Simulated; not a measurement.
A set of 12 reactions (redistribution), with CCSD(T)/CBS values in kJ/mol:

```json
{"reaction": "`[NH2][In]([NH2])[Cl]` + `CCBS` → `C[CH2][In]([NH2])[Cl]` + `NBS`", "ΔE": "-90.2"}
{"reaction": "`[SiH3][CH2][AlH][CH2]Cl` + `C[O][InH][CH3]` → `C[O][AlH][CH2]Cl` + `[CH3][InH][CH2][SiH3]`", "ΔE": "-69.5"}
{"reaction": "`O[Si](O)(F)[SiH3]` + `[F][Sc]([F])[Cl]` → `O[Si](F)([SiH3])Cl` + `[OH][Sc]([F])[F]`", "ΔE": "46.1"}
{"reaction": "`[NH2][In]([NH2])[Cl]` + `CN(C)B(F)F` → `C[N](C)[In]([NH2])[Cl]` + `NB(F)F`", "ΔE": "11.9"}
{"reaction": "`C[S][Sn]([F])([F])[F]` + `C[S][Zn][NH2]` → `[NH2][Sn]([F])([F])[F]` + `C[S][Zn][S]C`", "ΔE": "-12.2"}
{"reaction": "`[BH2][Al]([CH3])[O][AlH2]` + `C[CH2][AlH2]` → `[BH2][Al]([CH3])[CH2]C` + `[AlH2][O][AlH2]`", "ΔE": "0.5"}
{"reaction": "`O[SiH2][GeH2][OH]` + `C=N[SiH2]Br` → `[OH][GeH2][SiH3]` + `C=N[SiH](O)Br`", "ΔE": "-36.0"}
{"reaction": "`OB(F)[SiH2]Br` + `OBCCl` → `OBB(O)F` + `ClC[SiH2]Br`", "ΔE": "34.9"}
{"reaction": "`CN[Si](F)(F)NC` + `OBF` → `CN[Si](F)(F)F` + `CNBO`", "ΔE": "-45.9"}
{"reaction": "`CO[SiH](O)[SiH](O)O` + `C=C[SiH](C)O` → `C=C[SiH](O)[SiH](O)O` + `CO[SiH](C)O`", "ΔE": "-15.7"}
{"reaction": "`C[SiH2]S[SiH2]Cl` + `CO[SiH3]` → `C[SiH2]S[SiH3]` + `CO[SiH2]Cl`", "ΔE": "-15.8"}
{"reaction": "`[SiH3][CH2][AlH][CH2]Cl` + `[SeH][SiH2]Br` → `Cl[CH2][AlH][SeH]` + `[SiH3]C[SiH2]Br`", "ΔE": "-51.5"}
```

Gas-phase electronic energies from the program, PBE0-D4/def2-TZVP geometries. CCSD(T)/CBS adds triple-zeta CCSD(T) − MP2 to the extrapolated MP2 energy (def2 sets, frozen cores). This one scheme is used for every species. Functionals use def2-TZVPP. B3LYP here is the variant with VWN-RPA as its local correlation; programs differ in this. Elements past krypton have def2 core potentials. For Br, Ge, In, Sc, Se, Sn outer-core shells are correlated without core-valence functions, which leaves a few kJ/mol of doubt a bond. Scalar relativity is left out up to krypton. One conformer a species, not always the lowest. Close contacts that the SMILES don't draw, and that count in the energies: Cl···Al 2.48 Å in `[SiH3][CH2][AlH][CH2]Cl`; Cl···Al 2.55 Å in `C[O][AlH][CH2]Cl`.

Problem. Give the mean, mean absolute and largest difference (level minus CCSD(T)/CBS, kJ/mol) for: PBE0-D4, B3LYP-D4, ωB97X-V, ωB97M-V, r2SCAN, PBE0, HF/def2-TZVPP, MP2/def2-TZVPP, SCS-MP2/def2-TZVPP, CCSD/def2-TZVPP, CCSD(T)/def2-TZVPP, HF/def2-QZVPP, SCS-MP2/def2-QZVPP, MP2/CBS(def2). (Estimate.)

Solution. The calculation gave: 
```
             level  mean  mean absolute  largest
           PBE0-D4   1.4            2.6      9.1
          B3LYP-D4   1.0            2.1     -5.8
           ωB97X-V   1.2            1.4      4.1
           ωB97M-V   0.8            2.0      3.9
            r2SCAN   1.9            3.7     10.3
              PBE0   1.3            2.4      9.4
     HF/def2-TZVPP  -0.2            7.3     20.3
    MP2/def2-TZVPP  -1.2            2.0     -7.3
SCS-MP2/def2-TZVPP  -0.7            1.7     -7.2
   CCSD/def2-TZVPP  -0.4            2.0     -7.0
CCSD(T)/def2-TZVPP   0.0            1.2      3.9
     HF/def2-QZVPP  -0.1            7.5     22.0
SCS-MP2/def2-QZVPP  -0.7            1.7     -5.2
     MP2/CBS(def2)  -1.2            2.0     -5.0
```

The largest T1 diagnostic in the set is 0.017, for `[OH][Sc]([F])[F]` (customary mark 0.02).

CCSD(T)/CBS is a level of theory with its own doubt, and the functionals carry their triple-zeta basis error, so these figures describe this set and don't rank the functionals.

Wall-clock times of runs on species here (4 to 15 atoms): PBE0-D4/def2-TZVPP single point (46 runs), 1.1 to 23 s each on 2 to 4 threads, plus one NVIDIA H100 GPU for 7 of the runs; wB97X-V/def2-TZVPP single point (46 runs), 2.8 to 23 s each on 2 to 4 threads, plus one NVIDIA H100 GPU for 7 of the runs; wB97M-V/def2-TZVPP single point (46 runs), 3.6 to 22 s each on 2 to 4 threads, plus one NVIDIA H100 GPU for 7 of the runs; MP2/def2-QZVPP single point (42 runs), 4.6 to 46 s each on 2 to 4 threads, plus one NVIDIA H100 GPU for 6 of the runs; CCSD(T)/def2-QZVPP single point (2 runs), 19 to 80 s each on 2 threads, plus one NVIDIA H100 GPU for one of the runs; PBE0-D4/def2-TZVP vibrational analysis (31 runs), 33 s to 5.1 min each on 2 to 4 threads, plus one NVIDIA H100 GPU for one of the runs. They ran on various AMD EPYC, Arm Neoverse and Intel Xeon processors (where recorded). Some hosts and some GPUs were shared with other jobs. The program was a development build.
